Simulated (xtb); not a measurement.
xtb input (GFN2-xTB):

```bash
xtb mol.xyz --gfn 2 --sp --chrg 0 --uhf 0
```
mol.xyz:
```
6

Bi     0.00000000    -0.00000000    -0.00000000
H     -0.00119215    -0.01758481     1.86604734
H      0.00119215     0.01758481    -1.86604734
H      1.79921888    -0.00095285     0.00114048
H     -0.89879359     1.55857681     0.01411314
H     -0.90042529    -1.55762396    -0.01525362
```

End of the output:

```
         :::::::::::::::::::::::::::::::::::::::::::::::::::::
         ::                     SUMMARY                     ::
         :::::::::::::::::::::::::::::::::::::::::::::::::::::
         :: total energy              -4.770012768725 Eh    ::
         :: gradient norm              0.014646608862 Eh/a0 ::
         :: HOMO-LUMO gap              3.753342777989 eV    ::
         ::.................................................::
         :: SCC energy                -4.778766615727 Eh    ::
         :: -> isotropic ES            0.011079627716 Eh    ::
         :: -> anisotropic ES          0.001711356506 Eh    ::
         :: -> anisotropic XC          0.000625443600 Eh    ::
         :: -> dispersion             -0.003088367710 Eh    ::
         :: repulsion energy           0.008753847002 Eh    ::
         :: add. restraining           0.000000000000 Eh    ::
         :: total charge              -0.000000000000 e     ::
         :::::::::::::::::::::::::::::::::::::::::::::::::::::

           -------------------------------------------------
          |                Property Printout                |
           -------------------------------------------------

    * Orbital Energies and Occupations

         #    Occupation            Energy/Eh            Energy/eV
      -------------------------------------------------------------
         1        2.0000           -0.9475462             -25.7840
         2        2.0000           -0.4690500             -12.7635
         3        2.0000           -0.4690500             -12.7635
         4        2.0000           -0.4478915             -12.1877
         5        2.0000           -0.3658286              -9.9547 (HOMO)
         6                         -0.2278958              -6.2014 (LUMO)
         7                         -0.0022493              -0.0612
         8                         -0.0022493              -0.0612
         9                          0.0884763               2.4076
      -------------------------------------------------------------
                  HL-Gap            0.1379328 Eh            3.7533 eV
             Fermi-level           -0.2968622 Eh           -8.0780 eV

     #   Z          covCN         q      C6AA      α(0)
     1  83 Bi       4.647     0.638   430.793    39.437
     2   1 H        0.918    -0.219    12.361     5.499
     3   1 H        0.918    -0.219    12.361     5.499
     4   1 H        0.937    -0.067     4.523     3.325
     5   1 H        0.937    -0.067     4.523     3.325
     6   1 H        0.937    -0.067     4.523     3.325

 Mol. C6AA /au·bohr⁶  :       1159.716560
 Mol. C8AA /au·bohr⁸  :      84031.895759
 Mol. α(0) /au        :         60.410077

Wiberg/Mayer (AO) data.
largest (>0.10) Wiberg bond orders for each atom
Note: The following floating-point exceptions are signalling: IEEE_DENORMAL
normal termination of xtb

 ---------------------------------------------------------------------------
     #   Z sym  total        # sym  WBO       # sym  WBO       # sym  WBO
 ---------------------------------------------------------------------------
     1  83 Bi   2.651 --     5 H    0.589     6 H    0.589     4 H    0.589
                             2 H    0.442     3 H    0.442
     2   1 H    0.952 --     1 Bi   0.442     4 H    0.170     6 H    0.170
                             5 H    0.170
     3   1 H    0.952 --     1 Bi   0.442     4 H    0.170     5 H    0.170
                             6 H    0.170
     4   1 H    0.996 --     1 Bi   0.589     3 H    0.170     2 H    0.170
     5   1 H    0.996 --     1 Bi   0.589     3 H    0.170     2 H    0.170
     6   1 H    0.996 --     1 Bi   0.589     2 H    0.170     3 H    0.170
 ---------------------------------------------------------------------------

Topologies differ in total number of bonds
Writing topology from bond orders to xtbtopo.mol

molecular dipole:
                 x           y           z       tot (Debye)
 q only:       -0.000       0.000       0.000
   full:       -0.000       0.000       0.000       0.000
molecular quadrupole (traceless):
                xx          xy          yy          xz          yz          zz
 q only:        2.143      -0.000       2.143       0.004       0.061      -4.286
  q+dip:        2.273      -0.000       2.272       0.004       0.064      -4.544
   full:        2.300      -0.000       2.299       0.004       0.065      -4.599

           -------------------------------------------------
          | TOTAL ENERGY               -4.770012768725 Eh   |
          | GRADIENT NORM               0.014646608862 Eh/α |
          | HOMO-LUMO GAP               3.753342777989 eV   |
           -------------------------------------------------

------------------------------------------------------------------------
------------------------------------------------------------------------
 total:
 SCF:
```
